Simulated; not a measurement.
Reactions of `NC([TeH])[SiH2]F`.

Computed with an electronic-structure code on PBE0-D4/def2-TZVP structures; ΔE is electronic, products minus reactants. CCSD(T)/CBS is the MP2 limit (def2-TZVPP, def2-QZVPP) plus CCSD(T) − MP2 in def2-TZVPP, frozen cores. This one scheme is used for every species. Elements past krypton have def2 core potentials. For Te outer-core shells are correlated without core-valence functions, which leaves a few kJ/mol of doubt a bond. Each species was taken in one conformer, which may not be the lowest.

Problem. Order these by ΔE at CCSD(T)/CBS, lowest first. (Estimate.)
A. `NC([TeH])[SiH2]F` + NH₃ → `N[SiH2]F` + `NC[TeH]`
B. `NC([TeH])[SiH2]F` + BH₃ → `B[TeH]` + `NC[SiH2]F`
C. `NC([TeH])[SiH2]F` + `OB(O)F` → `OB(O)[SiH2]F` + `NC(F)[TeH]`
D. `NC([TeH])[SiH2]F` + `BCl` → `ClB[TeH]` + `NC[SiH2]F`

Solution. B (-1.02 eV), D (-0.80 eV), A (-0.57 eV), C (+2.61 eV).

Largest T1 diagnostic: 0.015, for `B[TeH]`.

Wall times of runs on species here: PBE0-D4/def2-TZVP vibrational analysis (11 runs), 3.1 s to 3.1 min each. They ran on 2 threads of various AMD EPYC, Arm Neoverse and Intel Xeon processors (where recorded). Some shared hosts; development build.
